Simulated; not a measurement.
Species: Nb14+. Configuration: [Ne] 3s2 3p5 3d10 (not the ground configuration). Calculated with a radial shooting solver on a logarithmic mesh with Libxc functionals: scalar-relativistic Kohn-Sham, LDA (Slater exchange, Perdew-Wang correlation), spin-polarised, spherical densities, finite nucleus; open shells are filled with parallel spins first (spin-orbit coupling, left out, can overturn this in heavy ions); Fermi nuclear charge, rms radius 4.324 fm.

Unscreened Slater integrals over Kohn-Sham orbitals (cm^-1). They are taken over the spin-up orbitals.

integral    value
F0(3d,3d)  482430
F2(3d,3d)  239630
F4(3d,3d)  152700
F0(3d,3p)  464360
F2(3d,3p)  225230
G1(3d,3p)  261640
G3(3d,3p)  167090
F0(3d,3s)  463320
G2(3d,3s)  198940
F0(3p,3p)  454200
F2(3p,3p)  229140
F0(3p,3s)  453050
G1(3p,3s)  298780
F0(3s,3s)  452600

Derived for the open shells (J is the average intra-shell exchange parameter used in DFT+U). 3p: J = F2/5 = 45830 cm^-1.

The calculation behind this took 0.15 s on one thread (processor not recorded).
